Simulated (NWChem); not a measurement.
|  | SMILES | formula | geometry optimised at |
|---|---|---|---|
| A | [OH][Ga]([F])[Br] | GaHOBrF | PBE0/def2-SVP |
| B | [OH][Cd][SiH3] | CdSiH4O | PBE0/def2-SVP |
| C | [OH][In]([F])[Br] | InHOBrF | PBE0/def2-SVP |
| D | [F][Al]([Br])[OH] | AlHOBrF | PBE0/def2-SVP |

Question: Rank by vertical ionisation energy (ΔSCF), lowest first, as NWChem gives it at B3LYP/def2-SVP; def2 core potentials past Kr. Flexible species stand in one conformer each, which need not be the lowest.

Answer: B (9.54 eV), C (11.04 eV), D (11.27 eV), A (11.54 eV)
